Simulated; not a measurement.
Values are calculated unless marked as measured or tabulated.
Polarisability of neutral berkelium, [Rn] 5f9 7s2, at imaginary frequency. Code: a radial shooting solver on a logarithmic mesh with Libxc functionals. Model: scalar-relativistic Kohn-Sham, PBE, spin-polarised, spherical densities, finite nucleus; open shells are filled with parallel spins first (spin-orbit coupling, left out, can overturn this in heavy ions); Fermi nuclear charge, rms radius 5.82 fm (estimated from 0.836 A^(1/3) + 0.57 fm). Response by self-consistent Sternheimer equations with the Hartree and adiabatic LDA kernel, the relativistic mass of each level held fixed and spin-orbit coupling left out.

| w (hartree) | alpha1(iw) (bohr^3) |
|---|---|
| 0.00266 | 132.9 |
| 0.0143 | 131.4 |
| 0.0360 | 123.9 |
| 0.0697 | 105.1 |
| 0.118 | 77.32 |
| 0.186 | 50.68 |
| 0.280 | 31.54 |
| 0.413 | 19.72 |
| 0.605 | 12.67 |
| 0.892 | 8.247 |
| 1.35 | 5.196 |
| 2.12 | 2.994 |
| 3.59 | 1.475 |
| 6.94 | 0.5500 |
| 17.5 | 0.1210 |

Static values: alpha1 = 133.0 bohr^3 (19.70 angstrom^3; uncoupled 251.3). C6 = 1988, triple-dipole C9 = 185900 atomic units. One-pole (London) frequency 4 C6 / (3 alpha1^2) = 0.150 hartree, against 0.073 for minus the highest occupied eigenvalue. Recommended static value: 125 bohr^3 (Schwerdtfeger and Nagle, 2023 table).

Timing: the calculation behind this took 4 s (wall time) on one thread (processor not recorded).
